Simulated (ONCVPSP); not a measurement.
# Debugging a pseudopotential input (protactinium, ONCVPSP 4.0.1)

Command:

```bash
oncvpsp.x < Pa.dat > Pa.out
```

Input:

```
# ATOM AND REFERENCE CONFIGURATION
# atsym  z   nc   nv     iexc    psfile
  Pa 91.00   13    5  -116133      upf
#
#   n    l    f
    1    0    2.00
    2    0    2.00
    2    1    6.00
    3    0    2.00
    3    1    6.00
    3    2   10.00
    4    0    2.00
    4    1    6.00
    4    2   10.00
    4    3   14.00
    5    0    2.00
    5    1    6.00
    5    2   10.00
    5    3    2.00
    6    0    2.00
    6    1    6.00
    6    2    1.00
    7    0    1.75
#
# PSEUDOPOTENTIAL AND OPTIMIZATION
# lmax
    3
#
#   l,   rc,      ep,       ncon, nbas, qcut
    0    2.80    0.00    3    7    3.30
    1    2.70    0.00    4    8    4.90
    2    3.85    0.00    4    9    3.40
    3    1.55    0.00    5    5   11.00
#
# LOCAL POTENTIAL
# lloc, lpopt,  rc(5),   dvloc0
    4    5    1.40    0.00
#
# VANDERBILT-KLEINMAN-BYLANDER PROJECTORs
# l, nproj, debl
    0    3    2.40
    1    2    2.30
    2    2    1.90
    3    2    3.00
#
# MODEL CORE CHARGE
# icmod, fcfact, rcfact
    0    0.00    0.00
#
# LOG DERIVATIVE ANALYSIS
# epsh1, epsh2, depsh
   -3.00    5.00    0.02
#
# OUTPUT GRID
# rlmax, drl
    6.00    0.01
#
# TEST CONFIGURATIONS
# ncnf
    4
# nvcnf
#   n    l    f
    5
    5    3    2.00
    6    0    2.00
    6    1    6.00
    6    2    1.00
    7    0    2.00
#
    5
    5    3    2.00
    6    0    2.00
    6    1    6.00
    6    2    1.00
    7    0    1.00
#
    5
    5    3    2.00
    6    0    2.00
    6    1    6.00
    6    2    1.00
    7    0    0.00
#
    6
    5    3    2.00
    6    0    2.00
    6    1    6.00
    6    2    1.00
    7    0    0.00
    7    1    1.00
#
```

This is an input that runs to its end, with one change: nbas of l = 3 set to 5. The unchanged file is no sound one. Note: no bound ghost flagged; GHOST(+) flagged for s at 3.9 eV, p at 47.8 eV, d at 153.6 eV.

Task: How does the run end?

Result: The program refuses the input: "test_data: must have ncon+3 <= nbas <= ncon+5, l= 3".

```
ONCVPSP  (Optimized Norm-Conservinng Vanderbilt PSeudopotential)
scalar-relativistic version 4.0.1

test_data: must have ncon+3 <= nbas <= ncon+5, l=   3
 for nproj=2
ERROR: test_data found   1 ERROR; stopping
```
